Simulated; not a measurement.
The bohrium ion Bh4+, 103 electrons, occupied as [Xe] 4f14 5d10 5f14 6p6 6d5 (not the ground configuration).

Calculated with a radial shooting solver on a logarithmic mesh with Libxc functionals: scalar-relativistic Kohn-Sham, r2SCAN, spin-polarised, spherical densities, finite nucleus; open shells are filled with parallel spins first (spin-orbit coupling, left out, can overturn this in heavy ions); meta-GGA in the generalised Kohn-Sham scheme; Fermi nuclear charge, rms radius 5.97 fm (estimated from 0.836 A^(1/3) + 0.57 fm).

Energy parts (hartree):
| part | energy |
|---|---|
| total | -41474.5079 |
| kinetic | 52899.1804 |
| electron-nucleus | -108558.0362 |
| Hartree | 14807.4933 |
| exchange-correlation | -623.1453 |

Orbitals (lengths in bohr, moments of r in powers of bohr; r(max) is where P^2 peaks):
| orbital | occ. | eigenvalue (hartree) | r(max) | <r> |
|---|---|---|---|---|
| 1s down | 1 | -6250.733 | 0.005937 | 0.01069 |
| 1s up | 1 | -6250.733 | 0.005937 | 0.01069 |
| 2s up | 1 | -1247.530 | 0.03746 | 0.04482 |
| 2s down | 1 | -1247.520 | 0.03746 | 0.04482 |
| 2p up | 3 | -967.1711 | 0.03389 | 0.04411 |
| 2p down | 3 | -967.1621 | 0.03389 | 0.04411 |
| 3s up | 1 | -331.8982 | 0.1076 | 0.1164 |
| 3s down | 1 | -331.8970 | 0.1076 | 0.1164 |
| 3p up | 3 | -256.3581 | 0.1146 | 0.1246 |
| 3p down | 3 | -256.3566 | 0.1146 | 0.1246 |
| 3d up | 5 | -205.7648 | 0.09472 | 0.1146 |
| 3d down | 5 | -205.7592 | 0.09472 | 0.1146 |
| 4s up | 1 | -93.83489 | 0.2385 | 0.2488 |
| 4s down | 1 | -93.82869 | 0.2385 | 0.2488 |
| 4p up | 3 | -69.28532 | 0.2629 | 0.2754 |
| 4p down | 3 | -69.28112 | 0.2629 | 0.2754 |
| 4d up | 5 | -49.91849 | 0.2655 | 0.2844 |
| 4d down | 5 | -49.91239 | 0.2655 | 0.2844 |
| 4f up | 7 | -31.27832 | 0.2254 | 0.2720 |
| 4f down | 7 | -31.27180 | 0.2254 | 0.2720 |
| 5s up | 1 | -24.49450 | 0.4802 | 0.4982 |
| 5s down | 1 | -24.47462 | 0.4802 | 0.4983 |
| 5p up | 3 | -16.50614 | 0.5434 | 0.5699 |
| 5p down | 3 | -16.49097 | 0.5436 | 0.5702 |
| 5d up | 5 | -9.60448 | 0.5996 | 0.6476 |
| 5d down | 5 | -9.59239 | 0.5999 | 0.6474 |
| 6s up | 0 | -5.46580 | 0.9747 | 1.048 |
| 6s down | 0 | -5.39966 | 0.9695 | 1.035 |
| 6p up | 3 | -3.42123 | 1.177 | 1.294 |
| 6p down | 3 | -3.28388 | 1.164 | 1.272 |
| 5f up | 7 | -3.23122 | 0.6819 | 0.8160 |
| 5f down | 7 | -3.20163 | 0.6814 | 0.8073 |
| 6d up | 5 | -1.74448 | 1.517 | 1.728 |
| 6d down | 0 | -1.55531 | 1.492 | 1.727 |
| 7p up | 0 | -1.09681 | 2.687 | 2.874 |
| 6f up | 0 | -0.65736 | 2.746 | 3.204 |

The highest occupied level is 6d up at -47.470 eV. The configuration is held as typed, so some empty levels lie below it. The electron density at the nucleus is 2.564e+07 e/bohr^3 (large components only). Summed over all electrons, <r^2> = 49.22 bohr^2, which gives a Langevin (diamagnetic) susceptibility term of -39 x 10^-6 cm^3/mol. Spin moment in Bohr magnetons: 5.

Run time: the run behind this needed 0.41 s (wall time) on one thread (processor not recorded).
